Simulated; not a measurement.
Two isomers of C3H9NSi: A = `C=C([SiH3])NC`, B = `C/N=C(\C)[SiH3]`.

Program: an electronic-structure code. Geometries: PBE0-D4/def2-TZVP. ΔE: electronic, gas phase. CBS: MP2 limit from def2 TZ/QZ plus the TZ coupled-cluster correction, frozen cores. DFT in def2-TZVPP. B3LYP here is the variant with VWN-RPA as its local correlation; programs differ in this. One conformer a species, not always the lowest.

(1) Which is lower in electronic energy at CCSD(T)/CBS, and by how much? (Estimate.)

(2) Give E(B) − E(A) in kcal/mol with MP2/def2-TZVPP, PBE-D4, PBE0-D4, r2SCAN-D4, B2PLYP, B3LYP-D4, ωB97M-V. (Estimate.)

Largest T1 diagnostic: 0.012.

Answers

(1) The program gave: B, by 1.5 kcal/mol.

(2) The calculation gave: MP2/def2-TZVPP -1.5, PBE-D4 -0.4, PBE0-D4 0.0, r2SCAN-D4 -0.5, B2PLYP -1.4, B3LYP-D4 -0.6, ωB97M-V -0.9. None reverses the order clearly.

Wall times of runs on species here (14 atoms): PBE-D4/def2-TZVPP single point (2 runs), 3.1 s each; CCSD(T)/def2-TZVPP single point (2 runs), 4.8 min each. They ran on 4 threads of Arm Neoverse V1. The hosts were shared, so the times are rough. The program was a development build.
